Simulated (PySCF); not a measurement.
Compound: C₈H₁₂Cl₂.
Cartesian coordinates in Å at the GFN2-xTB level; atoms count from 1:
```
atom  x, y, z in Å
C1     2.4590    0.4089   -0.6756
C2     1.1148    0.2393    0.0247
C3     0.8391   -1.2320    0.3336
C4    -0.5071   -1.4007    1.0291
C5    -1.6347   -0.8356    0.1610
C6    -1.3375    0.5993   -0.1589
C7    -2.1361    1.5999    0.1933
Cl8   -3.6412    1.3865    1.0195
Cl9   -1.8030    3.2637   -0.1415
C10   -0.0195    0.8048   -0.8434
H11    2.4683   -0.1358   -1.6175
H12    3.2626    0.0260   -0.0510
H13    2.6548    1.4582   -0.8821
H14    1.1334    0.7984    0.9664
H15    0.8431   -1.8028   -0.5983
H16    1.6334   -1.6278    0.9695
H17   -0.4932   -0.8721    1.9844
H18   -0.6975   -2.4564    1.2301
H19   -1.6827   -1.3993   -0.7741
H20   -2.5914   -0.9344    0.6708
H21   -0.0307    0.2706   -1.7972
H22    0.1559    1.8607   -1.0436
```

Definitions: NICS(0) = −σiso at the ring centroid; NICS(1) = −σiso and NICS(1)zz = −σzz at ±1 Å along the ring normal z. Level: GIAO PBE0/pcSseg-1 (PySCF, non-relativistic, gas phase) on the GFN2-xTB geometry, one conformer.

Ring bond lengths (Å), with Mayer bond orders in brackets: C2–C3 1.528 (1.00), C3–C4 1.525 (1.05), C4–C5 1.531 (1.02), C5–C6 1.500 (1.06), C6–C10 1.499 (1.07), C10–C2 1.536 (0.97).

Q: Give the NICS values of each ring in ppm.

A: 
| ring | type | NICS(0) | NICS(1), two faces | NICS(1)zz, two faces | rms pucker (Å) | centre to ring atoms, mean (Å) |
| --- | --- | --- | --- | --- | --- | --- |
| C2–C3–C4–C5–C6–C10 | 6-membered carbocycle; formal bonds all single | -2.7 | -1.9 / -3.6 | 3.4 / 1.8 | 0.24 | 1.46 |

Q: What do they say, and how far can they be read as aromaticity?

A: 
- C2–C3–C4–C5–C6–C10: mean NICS(1)zz 2.6 ppm, near zero. C2, C3, C4, C5, C10 have four or more neighbours, so the value isn't read as a sign of a π ring current.

Q: At the second NICS(1) probe listed for ring C2–C3–C4–C5–C6–C10, 1 Å off the ring, what do the in-plane components average?

A: The isotropic value is a third of the trace: (3 × -3.6 − (1.8))/2 = -6.3 ppm.

Q: What are the shieldings of the ring atoms and their hydrogens in the same run (means over atoms taken as equivalent)?

A: 
| atoms | environment | σ isotropic (ppm) |
| --- | --- | --- |
| C2 | sp3 CH carbon | 148.5 |
| C3 | ring CH2 carbon | 148.1 |
| C4 | ring CH2 carbon | 155.7 |
| C5 | allylic carbon | 150.8 |
| C6 | fully substituted alkene carbon | 41.2 |
| C10 | allylic carbon | 143.0 |
| H14 | methine hydrogen | 30.46 |
| H15 | methylene hydrogen | 30.80 |
| H16 | methylene hydrogen | 29.96 |
| H17 | methylene hydrogen | 30.41 |
| H18 | methylene hydrogen | 29.89 |
| H19 | methylene hydrogen | 29.95 |
| H20 | methylene hydrogen | 28.67 |
| H21 | methylene hydrogen | 30.26 |

The list is cut; further classes of hydrogen are left out.

On one thread of an INTEL XEON PLATINUM 8581C at 2.10 GHz, shared host with 80 logical CPUs at a one-minute load of 23, this took 60 s wall and 1.1 GiB of memory at its peak. This is the whole shielding run at PBE0/pcSseg-1, SCF included.

Hardware used: one thread of Intel Xeon Platinum 8581C. The machine was shared with other jobs.
